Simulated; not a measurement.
The numbers below are computed, except where a source is named.
Problem. The mean radii <r> (bohr) of the occupied orbitals of an atom or ion are listed with their occupations. Code: a radial shooting solver on a logarithmic mesh with Libxc functionals. Model: non-relativistic Kohn-Sham, BLYP, spin-unpolarised, spherical densities, point nucleus.

| orbital | occ. | <r> |
|---|---|---|
| 1s | 2 | 0.01496 |
| 2s | 2 | 0.06240 |
| 2p | 6 | 0.05256 |
| 3s | 2 | 0.1542 |
| 3p | 6 | 0.1459 |
| 3d | 10 | 0.1259 |
| 4s | 2 | 0.3237 |
| 4p | 6 | 0.3216 |
| 4d | 10 | 0.3145 |
| 4f | 14 | 0.2954 |
| 5s | 2 | 0.6521 |
| 5p | 6 | 0.6745 |
| 5d | 10 | 0.7340 |
| 6s | 2 | 1.501 |
| 6p | 6 | 1.700 |
| 5f | 13 | 0.9951 |

Name the element and its charge.

Solution. Z = 101, mendelevium, charge +2: Md2+ in [Rn] 5f13. The 1s radius gives Z: for a bare nucleus <r> = 1.5/Z, 0.01485 bohr for Z = 101, and screening makes it slightly larger (0.01496 here). The occupations add up to 99, and the charge is Z minus that.

Time and hardware: the run behind this took 0.22 s of wall time on one thread (processor not recorded).
